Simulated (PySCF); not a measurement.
## Related systems: non-ionic photoacid generator

All values: TDDFT CAM-B3LYP/6-31G*, gas phase, PySCF SCF with an in-house response code, fitting set def2-universal-JFIT up to Ne and JKFIT beyond, grid level 1 (kernel 0), vertical, one conformer each, geometries GFN2-xTB; core orbitals frozen in the response, virtual orbitals above 1.5 Eh left out. The lowest 6 singlets were sought, and the brightest is taken among them. The runs took 2 to 20 CPU minutes each on shared server CPUs.

The basis has no diffuse functions, so the polarisability comes out too low.

```csv
system,formula,HOMO-LUMO gap / eV,S1 / eV,f(S1),polarisability / bohr³,LUMO / eV
Cc1ccc(S(=O)(=O)S(=O)(=O)c2ccc(C)cc2)cc1,C14H14O4S2,8.00,5.29,0.552,189,-0.63
O=S(=O)(c1ccccc1)S(=O)(=O)c1ccccc1,C12H10O4S2,8.15,5.30,0.280,161,-0.77
O=S(=O)(C1CCCCC1)S(=O)(=O)C1CCCCC1,C12H22O4S2,8.65,5.57,0.398,166,0.02
O=S(=O)(C(F)(F)C(F)(F)C(F)(F)C(F)(F)F)S(=O)(=O)C(F)(F)C(F)(F)C(F)(F)C(F)(F)F,C8F18O4S2,8.17,5.31,0.438,132,-1.85
O=S(=O)(c1c(F)c(F)c(F)c(F)c1F)S(=O)(=O)c1c(F)c(F)c(F)c(F)c1F,C12F10O4S2,7.60,4.88,0.021,164,-1.52
```

Hardware used for the timed run behind this: 2 threads of Arm Neoverse N1. The host was shared with other jobs.
